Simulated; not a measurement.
Tetracene (C18H12). Charge 0, multiplicity 1. Geometry PBE-D4/def2-SVP; atoms count from 1.

```xyz
30

C     1.9933   -2.4685   -3.8198
C     3.0908   -2.5808   -2.9059
C     3.0115   -2.0246   -1.6466
C     1.8336   -1.3226   -1.2209
C     1.7246   -0.7474    0.0532
C     0.5596   -0.0569    0.4657
C     0.4417    0.5262    1.7503
C    -0.7158    1.2085    2.1516
C    -0.8431    1.8023    3.4526
C    -1.9937    2.4676    3.8202
C    -3.0910    2.5802    2.9062
C    -3.0114    2.0248    1.6465
C    -1.8333    1.3232    1.2207
C    -1.7242    0.7483   -0.0536
C    -0.5592    0.0578   -0.4661
C    -0.4414   -0.5255   -1.7506
C     0.7159   -1.2082   -2.1517
C     0.8429   -1.8027   -3.4524
H     2.0747   -2.9189   -4.8208
H     4.0009   -3.1159   -3.2168
H     3.8539   -2.1096   -0.9423
H     2.5687   -0.8340    0.7560
H     1.2855    0.4397    2.4535
H     0.0018    1.7143    4.1535
H    -2.0754    2.9172    4.8215
H    -4.0013    3.1149    3.2173
H    -3.8537    2.1101    0.9421
H    -2.5683    0.8350   -0.7564
H    -1.2853   -0.4392   -2.4537
H    -0.0021   -1.7152   -4.1532
```

Single mean-field runs in def2-TZVP are fitted with def2-universal-jkfit.

**Question.** Estimate the Mulliken populations of the heavy atoms from the PBE0/def2-TZVP orbitals of the program.

**Answer.** 
```csv
atom,charge (e)
C1,-0.10
C2,-0.10
C3,-0.25
C4,0.24
C5,-0.36
C6,0.27
C7,-0.36
C8,0.24
C9,-0.25
C10,-0.10
C11,-0.10
C12,-0.25
C13,0.24
C14,-0.36
C15,0.27
C16,-0.36
C17,0.24
C18,-0.25
```
Mulliken values depend strongly on the basis.

**Question.** And the Mayer bond orders between heavy atoms (over 0.3)?

**Answer.** C1–C2 1.20 (1.43 Å); C1–C18 1.61 (1.38 Å); C2–C3 1.61 (1.38 Å); C3–C4 1.15 (1.44 Å); C4–C5 1.32 (1.40 Å); C4–C17 1.16 (1.46 Å); C5–C6 1.22 (1.42 Å); C6–C7 1.22 (1.42 Å); C6–C15 1.15 (1.46 Å); C7–C8 1.32 (1.40 Å); C8–C9 1.15 (1.44 Å); C8–C13 1.16 (1.46 Å); C9–C10 1.61 (1.38 Å); C10–C11 1.20 (1.43 Å); C11–C12 1.61 (1.38 Å); C12–C13 1.15 (1.44 Å); C13–C14 1.32 (1.40 Å); C14–C15 1.22 (1.42 Å); C15–C16 1.22 (1.42 Å); C16–C17 1.32 (1.40 Å); C17–C18 1.15 (1.44 Å).
